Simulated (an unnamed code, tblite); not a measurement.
Species of one formula, C10H24N2O2W (singlet), each relaxed with PBE-D4/def2-SVP in the unnamed code.

In the def2 sets W takes a core potential; there is no spin–orbit coupling. The xTB rows come from tblite. B3LYP takes the VWN-RPA correlation. Correlated methods freeze 14 core orbitals; core or outer-core shells of W are correlated, in sets that lack core-valence functions. Single mean-field runs in def2-TZVP are fitted with def2-universal-jkfit.

A: At MP2/def2-TZVP, RPA@PBE/def2-TZVP the test of the restricted singlet for broken spin symmetry was undecided. B: At MP2/def2-TZVP the test of the restricted singlet for broken spin symmetry was undecided.

Other spin states weren't relaxed.

A:

Cartesian coordinates in Å:
```
C 3.3139 0.6472 -0.5082
C -0.0848 2.7359 1.6828
C 0.5301 -2.2692 1.9461
C 0.9869 -1.3723 3.1062
C -0.5164 -3.2863 2.4183
C 1.7273 -2.9699 1.2897
C -1.6163 1.0634 -2.4180
C -2.8822 1.2912 -1.5797
C -0.8746 2.3853 -2.6622
C -1.9484 0.3663 -3.7432
N 1.9678 0.2057 -0.4028
N -0.2136 1.5472 0.9130
O -0.1233 -1.4516 0.9619
O -0.7427 0.1686 -1.7082
W 0.2280 0.1272 -0.0586
H 3.5990 0.8387 -1.5686
H 3.5023 1.5855 0.0642
H 4.0184 -0.1238 -0.1179
H -0.3648 2.5621 2.7475
H 0.9529 3.1440 1.6709
H -0.7594 3.5349 1.2976
H 1.4521 -1.9723 3.9142
H 1.7328 -0.6320 2.7502
H 0.1244 -0.8203 3.5301
H -1.3867 -2.7631 2.8615
H -0.0899 -3.9705 3.1791
H -0.8752 -3.8916 1.5625
H 2.4373 -2.2186 0.8894
H 1.3874 -3.6061 0.4482
H 2.2636 -3.6098 2.0192
H -3.5893 1.9684 -2.0997
H -3.3967 0.3278 -1.3905
H -2.6181 1.7427 -0.6023
H -0.6110 2.8599 -1.6954
H -1.5024 3.0937 -3.2394
H 0.0610 2.2033 -3.2279
H -2.4399 -0.6077 -3.5511
H -1.0212 0.1777 -4.3195
H -2.6282 0.9882 -4.3595
```

B:

```xyz
39

C    -1.940    1.340   -0.561
C    -3.365    1.693   -0.082
C    -2.015    0.335   -1.729
C    -1.204    2.621   -1.011
C     2.011   -1.169   -0.693
C     2.187    0.111   -1.536
C     1.350   -2.276   -1.542
C     3.385   -1.649   -0.178
C    -1.257   -3.028    2.044
C     0.980    2.351    2.897
N    -1.223    0.748    0.542
N     1.172   -0.887    0.447
O    -1.003   -1.675    2.318
O     0.731    0.975    2.773
W    -0.080   -0.208    1.506
H    -3.321    2.399    0.771
H    -3.952    2.162   -0.897
H    -3.895    0.780    0.255
H    -2.588    0.759   -2.579
H    -0.999    0.076   -2.088
H    -2.513   -0.600   -1.403
H    -1.138    3.343   -0.172
H    -0.173    2.381   -1.340
H    -1.738    3.110   -1.851
H     2.629    0.921   -0.921
H     2.853   -0.075   -2.403
H     1.208    0.464   -1.917
H     1.977   -2.528   -2.422
H     1.212   -3.195   -0.938
H     0.355   -1.947   -1.902
H     3.860   -0.865    0.444
H     3.267   -2.557    0.447
H     4.063   -1.889   -1.023
H    -0.379   -3.525    1.571
H    -2.130   -3.141    1.362
H    -1.491   -3.558    2.993
H     1.915    2.637    2.363
H     1.107    2.607    3.971
H     0.143    2.961    2.486
```

Task: Estimate which lies lowest at each level, and how far above it the others are (kcal/mol).

Result: 
```csv
level,A,B
GFN1-xTB,0.6,0.0
GFN2-xTB,0.0,11.3
HF/def2-TZVP,0.0,6.7
PBE-D4/def2-SVP,0.0,8.6
PBE-D4/def2-TZVP,0.0,7.6
r2SCAN-D4/def2-TZVP,0.0,8.7
B3LYP-D4/def2-TZVP,0.0,7.1
PBE0-D4/def2-SVP,0.0,8.3
PBE0-D4/def2-TZVP,0.0,7.4
RPA@PBE/def2-TZVP,0.0,5.7
MP2/def2-TZVP,0.0,4.0
```
Point groups (tolerance 0.1 Å): A not assigned, B C2.

Timing (inputs of 39 atoms), wall time on 2 threads of AMD EPYC 7R13, plus one NVIDIA H100 GPU: PBE0-D4/def2-SVP single point in the unnamed code (2 runs), 5.5 to 7 s each on one NVIDIA H100 GPU, with 2 threads; PBE-D4/def2-SVP single point in the unnamed code (2 runs), 7.5 to 8.5 s each on one NVIDIA H100 GPU, with 2 threads; PBE-D4/def2-TZVP single point in the unnamed code (2 runs), 8.5 s each on one NVIDIA H100 GPU, with 2 threads; r2SCAN-D4/def2-TZVP single point in the unnamed code (2 runs), 9.5 to 11 s each on one NVIDIA H100 GPU, with 2 threads; MP2/def2-TZVP single point in the unnamed code (2 runs), 10 to 11 s each on one NVIDIA H100 GPU, with 2 threads. Each time covers all that its run computed. The hosts and some GPUs were shared, and the unnamed code was a development build.
